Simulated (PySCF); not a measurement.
Lowest triplet excitation (TDA) (eV) of eight compounds of closed-shell metals: TDA-PBE beside TDA-M06-2X, computed with PySCF for isolated molecules in the bases named; differences from unrounded values. The eight are the first of their class met in an unordered collection, after screening for sound electronic states; none was chosen by its value. Each molecule has one DFT geometry for both levels.

```csv
molecule,basis,TDA-M06-2X,TDA-PBE,difference
"Ga(Cl)2(SH) (Cl₂GaHS), SMILES [SH][Ga]([Cl])[Cl]",def2-SVPD,5.08,(withheld),(withheld)
"Al(Cl)(Br)(vinyl) (C₂H₃AlBrCl), SMILES [CH](=C)[Al]([Br])[Cl]",def2-SVPD,4.20,(withheld),(withheld)
"Mg(F)(NMe2) (C2H6FMgN), SMILES C[N](C)[Mg][F]",def2-SVPD,3.30,2.35,-0.95
"Ga(H)(OH)(OMe) (CH5GaO2), SMILES C[O][GaH][OH]",def2-SVPD,5.80,4.61,-1.19
"CH3F2GaO, SMILES [F][Ga]([O]C)[F]",def2-SVPD,5.55,4.17,-1.38
"Ga(Cl)(OH)2(SH2) (ClGaH4O2S), SMILES S.[OH][Ga]([OH])[Cl] (of its parts, which are bonded in the computed structure), neutral, multiplicity 1",def2-SVPD,6.39,(withheld),(withheld)
"Zn(NH2)(SeH) (H3NSeZn), SMILES [Zn]([NH2])[SeH]",def2-SVPD,4.66,3.88,-0.78
"BrGaH2O2, SMILES [OH][Ga]([Br])[OH]",def2-SVPD,5.97,4.85,-1.12
```

Problem. Fill in the missing entries. (An estimate is asked for; the answer gives what the named calculation found.)

Solution. 
- Ga(Cl)2(SH) (Cl₂GaHS), SMILES [SH][Ga]([Cl])[Cl], TDA-PBE: 4.12
- Ga(Cl)2(SH) (Cl₂GaHS), SMILES [SH][Ga]([Cl])[Cl], difference: -0.96
- Al(Cl)(Br)(vinyl) (C₂H₃AlBrCl), SMILES [CH](=C)[Al]([Br])[Cl], TDA-PBE: 3.95
- Al(Cl)(Br)(vinyl) (C₂H₃AlBrCl), SMILES [CH](=C)[Al]([Br])[Cl], difference: -0.25
- Ga(Cl)(OH)2(SH2) (ClGaH4O2S), SMILES S.[OH][Ga]([OH])[Cl] (of its parts, which are bonded in the computed structure), neutral, multiplicity 1, TDA-PBE: 5.16
- Ga(Cl)(OH)2(SH2) (ClGaH4O2S), SMILES S.[OH][Ga]([OH])[Cl] (of its parts, which are bonded in the computed structure), neutral, multiplicity 1, difference: -1.23

TDA-PBE lies below TDA-M06-2X in 8 and above it in 0 of the eight; the mean signed difference is -0.98 and the largest -1.38 eV.
